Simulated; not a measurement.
H I, configuration 2p1 (not the ground configuration).

Method: scalar-relativistic Kohn-Sham, r2SCAN, spin-polarised, spherical densities, finite nucleus; open shells are filled with parallel spins first; meta-GGA in the generalised Kohn-Sham scheme; Gaussian nuclear charge, rms radius 0.8783 fm; computed with a radial shooting solver on a logarithmic mesh with Libxc functionals.

Energy parts (Ry):
total: -0.23814
kinetic: 0.22680
electron-nucleus: -0.47607
Hartree: 0.17433
exchange-correlation: -0.16319

Orbitals (lengths in bohr, moments of r in powers of bohr; r(90%) holds 90 % of the orbital's charge):
orbital  occ.  eigenvalue (Ry)  r(90%)
1s up       0         -0.79197    2.85
2p up       1         -0.12357    8.22

The highest occupied level is 2p up at -1.681 eV. The configuration is held as typed, so some empty levels lie below it. Spin moment in Bohr magnetons: 1.

Timing: the calculation behind this took 0.1 s of wall time on one thread (processor not recorded).
